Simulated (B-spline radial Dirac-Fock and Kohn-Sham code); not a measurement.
Conversion-electron coefficients: Sg, 18.9 keV

Z = 106 (seaborgium), transition energy 18.9 keV. Model: a Dirac-Hartree-Slater potential of the neutral atom with a Latter tail (no hole, which puts coefficients of high multipoles low close above an edge), finite nucleus with surface currents. Program: a B-spline atomic structure program. The K shell is not open to conversion at this energy. Subshells that would emit electrons below 1 keV are left out.

Input of the calculation (task.json; shells as n, l, electrons):

```json
{"items": [{
  "Z": 106,
  "q": 0,
  "cfg": [[1, 0, 2], [2, 0, 2], [2, 1, 6], [3, 0, 2], [3, 1, 6], [3, 2, 10], [4, 0, 2], [4, 1, 6], [4, 2, 10], [4, 3, 14], [5, 0, 2], [5, 1, 6], [5, 2, 10], [5, 3, 14], [6, 0, 2], [6, 1, 6], [6, 2, 4], [7, 0, 2]],
  "A": 269,
  "rrms": 5.9666,
  "do": "conversion",
  "gamma": [18.9],
  "edges": {"M1": 8699.21, "M2": 8263.69, "M3": 6339.07, "M4": 5644.81, "M5": 5292.63, "N1": 2413.63, "N2": 2202.87, "N3": 1664.25, "N4": 1330.63, "N5": 1238.29, "N6": 797.77, "N7": 771.04, "O1": 590.79, "O2": 499.12, "O3": 351.33, "O4": 216.27, "O5": 194.6, "P1": 96.06, "P2": 65.76}
}]}
```

Launch: `python xray2_run.py task.json out`

```
subshell  electron energy (keV)     E1        E4     M1        M3        M4
      M1                  10.20  0.239    396000    447  5.04e+06  1.53e+08
      M2                  10.64  0.444  1.17e+08   75.7    115000  2.43e+06
      M3                  12.56  0.802  7.43e+07   1.58  4.57e+07  7.05e+09
      M4                  13.26  0.491  4.13e+08  0.279    462000  5.29e+07
      M5                  13.61  0.591  4.77e+08  0.128  1.36e+06  2.85e+09
   total                          3.52  1.63e+09    730  7.51e+07  1.50e+10
```

Q: For a pure M3 transition, what fraction of decays emits a photon?

A: 1/(1 + α) = 1.33e-08 with the total α = 7.51e+07; the total includes the outer subshells that are not listed.
